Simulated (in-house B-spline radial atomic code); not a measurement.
The outermost shell (largest non-relativistic mean radius) with and without relativity; Dirac values are averaged over j. Computed with a radial B-spline atomic code at the basis-set limit: non-relativistic Hartree-Fock and Dirac-Hartree-Fock, averages of the configuration (point nuclei without relativity, finite nuclei with it).

| ion | configuration | outermost shell | radius non-relativistic (bohr) | radius Dirac (bohr) | radius change (%) | level non-relativistic (eV) | level Dirac (eV) |
| --- | --- | --- | --- | --- | --- | --- | --- |
| H | 1s1 | 1s | 1.5 | 1.5 | -0.001775 | -13.606 | -13.606 |
| Li | [He] 2s1 | ? | ? | ? | ? | ? | ? |
| K | [Ar] 4s1 | ? | ? | ? | ? | ? | ? |
| Rb | [Kr] 5s1 | 5s | 5.6319 | 5.545 | -1.5427 | -3.752 | -3.8108 |
| Cs | [Xe] 6s1 | 6s | 6.3059 | 6.0845 | -3.5104 | -3.365 | -3.4896 |
| Fr | [Rn] 7s1 | 7s | 6.6297 | 5.9221 | -10.674 | -3.209 | -3.6112 |

Question: Fill in the row of Li.

Answer: outermost shell: 2s; radius non-relativistic (bohr): 3.8737; radius Dirac (bohr): 3.8733; radius change (%): -0.0087405; level non-relativistic (eV): -5.342; level Dirac (eV): -5.3427.

Question: Fill in the row of K.

Answer: outermost shell: 4s; radius non-relativistic (bohr): 5.2437; radius Dirac (bohr): 5.224; radius change (%): -0.3759; level non-relativistic (eV): -4.013; level Dirac (eV): -4.0281.

Question: Which member changes most?

Answer: Francium (Fr): its 7s shell contracts by 10.7 %.

Timing: 12 timed runs behind this took 0.01 to 1.9 s of wall time each (median 0.17 s), on one thread (processor not recorded).
